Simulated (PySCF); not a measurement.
**Ionisation energy of At(49+) by level of theory**

At(49+) [Kr] → At(50+) [Ar] 3d10 4s2 4p5 [4p1/2^2 4p3/2^3, M_J = 3/2], as a difference of total energies. Calculation: PySCF 2.14, in an even-tempered Gaussian basis (16 s from 7.1 bohr⁻², ratio 2.8; 14 p from 9.3 bohr⁻², ratio 2.8; 8 d from 16 bohr⁻², ratio 2.8; 4 f from 43 bohr⁻², ratio 3); the two-component X2C-1e Hamiltonian. Correlated levels: [Ne] frozen; the 78 highest virtual spinors dropped. "Screened" scales the spin-orbit matrix elements by Boettger's factors to mimic the two-electron term; Breit and QED terms are absent.

```tsv
method	ionisation energy (eV)
GHF (spin-free)	2889.6
GMP2 (spin-free)	2891.0
GHF (screened spin-orbit)	2833.7
GMP2 (screened spin-orbit)	2835.2
```

Breit and QED terms and the two-electron picture change are absent.

The spin-free rows lack the spin-orbit shift.

For comparison: 2841 ± 4 eV (theoretical estimate listed by NIST; NIST Atomic Spectra Database, ionization energies).
